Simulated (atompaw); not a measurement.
## copper (Cu) PAW (atompaw): all-electron and pseudo phase curves

```json
{
  "Element": "Cu",
  "Generator": "atompaw 4.2.0.5",
  "Type": "PAW",
  "Functional": "LDA (PW92)",
  "Relativity": "scalar-relativistic",
  "Frozen core": "[Ne]",
  "Valence charge": "19",
  "Reference configuration": "3s2 3p6 3d10 4s1 4p0",
  "Partial waves": "3s (bound): rc 1.20 bohr; 4s (bound): rc 1.15 bohr; 3p (bound): rc 1.20 bohr; 4p (bound, empty): rc 1.50 bohr; 3d (bound): rc 1.35 bohr; 3d channel at 0.95 Ry: rc 1.35 bohr",
  "Local potential": "vpsmatchnc scheme with l = 3 at 0.5 Ry, radius 1.20 bohr",
  "Core correction": "smooth core density matched at 1.30 bohr",
  "Augmentation charge": "sinc compensation charge, radius 1.25 bohr; PAW radius 1.50 bohr; waves and projectors: custom polynom2 7 10 vanderbiltortho"
}
```

The phase is arctan(r·u′/u) with u = r·R(r), unwrapped; energies in Ry, scanned from -10 to 5 Ry. A pole is an energy at which the radial function vanishes at the test radius. The pseudo phase is shifted by a multiple of π to meet the all-electron one at the reference energy, and phase errors are pseudo minus all-electron; the curves can meet again beyond the range given. Levels narrower than the energy grid can be missing from the lists of poles.

Q: For each channel, where are the poles, and over which energies does the pseudopotential scatter like the atom?

A:

```json
{"channel": "s", "radius (bohr)": "1.51", "reference energy (Ry)": "-0.36", "poles, all-electron": "-8.08", "poles, pseudo": "-8.08", "unbroken range about the reference energy with phases within 0.05 rad": "the whole range", "phase error 1 Ry above the reference energy (rad)": "-0.000"}
{"channel": "p", "radius (bohr)": "1.51", "reference energy (Ry)": "-0.06", "poles, all-electron": "-4.83", "poles, pseudo": "-4.83", "unbroken range about the reference energy with phases within 0.05 rad": "below 2.4", "phase error 1 Ry above the reference energy (rad)": "-0.002"}
{"channel": "d", "radius (bohr)": "1.51", "reference energy (Ry)": "-0.39", "poles, all-electron": "0.57", "poles, pseudo": "0.57", "unbroken range about the reference energy with phases within 0.05 rad": "the whole range", "phase error 1 Ry above the reference energy (rad)": "+0.000"}
```

Phases in the d channel:

```tsv
E (Ry)	all-electron	pseudo
-10.00	1.365	1.366
-9.52	1.360	1.361
-9.04	1.355	1.355
-8.56	1.349	1.350
-8.08	1.343	1.343
-7.60	1.336	1.336
-7.12	1.328	1.328
-6.64	1.319	1.320
-6.16	1.309	1.310
-5.68	1.298	1.299
-5.20	1.285	1.286
-4.72	1.270	1.270
-4.24	1.252	1.252
-3.76	1.229	1.230
-3.28	1.200	1.200
-2.80	1.160	1.161
-2.32	1.102	1.102
-1.84	1.004	1.004
-1.36	0.803	0.804
-0.88	0.238	0.238
-0.40	-0.871	-0.871
0.08	-1.377	-1.377
0.56	-1.567	-1.567
1.04	-1.668	-1.668
1.52	-1.737	-1.737
2.00	-1.793	-1.793
2.48	-1.845	-1.845
2.96	-1.898	-1.897
3.44	-1.957	-1.955
3.92	-2.026	-2.023
4.40	-2.115	-2.109
4.88	-2.234	-2.222
```

Cost: the atompaw run behind this took 7.5 s of wall time on one thread (processor not recorded).
